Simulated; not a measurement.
All-electron atom: the francium ion Fr62+ in [Ar] 3d7.

Calculated with a radial shooting solver on a logarithmic mesh with Libxc functionals: Dirac Kohn-Sham, PBE, spin-unpolarised, spherical densities, finite nucleus; open shells fill j = l - 1/2 first; Fermi nuclear charge, rms radius 5.6951 fm.

Energy parts (hartree):
total: -20669.8848
kinetic: 25167.9470
electron-nucleus: -48456.6999
Hartree: 2892.8853
exchange-correlation: -274.0172

Orbitals (lengths in bohr, moments of r in powers of bohr; r(max) is where P^2 peaks; r(90%) holds 90 % of the orbital's charge):
orbital,occ.,eigenvalue (hartree),r(90%),<r>,r(max)
1s1/2,2,-3870.623,0.0273,0.01480,0.008953
2s1/2,2,-830.5004,0.0964,0.06125,0.05267
2p1/2,2,-806.5302,0.0839,0.04990,0.03807
2p3/2,4,-698.7303,0.0963,0.05934,0.04632
3s1/2,2,-306.5620,0.227,0.1547,0.1458
3p1/2,2,-296.3569,0.218,0.1452,0.1351
3p3/2,4,-269.8602,0.239,0.1605,0.1505
3d3/2,4,-254.4407,0.212,0.1378,0.1154
3d5/2,3,-248.7265,0.218,0.1425,0.1196

The highest occupied level is 3d5/2 at -6768.2 eV. The density falls to 0.001 e/bohr^3 at r = 0.53 bohr. The electron density at the nucleus is 4.056e+06 e/bohr^3. For comparison, the ionisation energy in NIST's Atomic Spectra Database is 6849 eV (theoretical). In exact Kohn-Sham theory the highest level is minus the ionisation energy, but local and semilocal functionals leave it too shallow, through self-interaction and a potential that decays too fast; potentials with the right tail come closer. Summed over all electrons, <r^2> = 0.4154 bohr^2, which gives a Langevin (diamagnetic) susceptibility term of -0.329 x 10^-6 cm^3/mol.

Beside tabulated values, note that spin-unpolarised runs miss the spin-polarisation part of the exchange energy of open shells.

The run behind this took 0.09 s on one thread (processor not recorded).
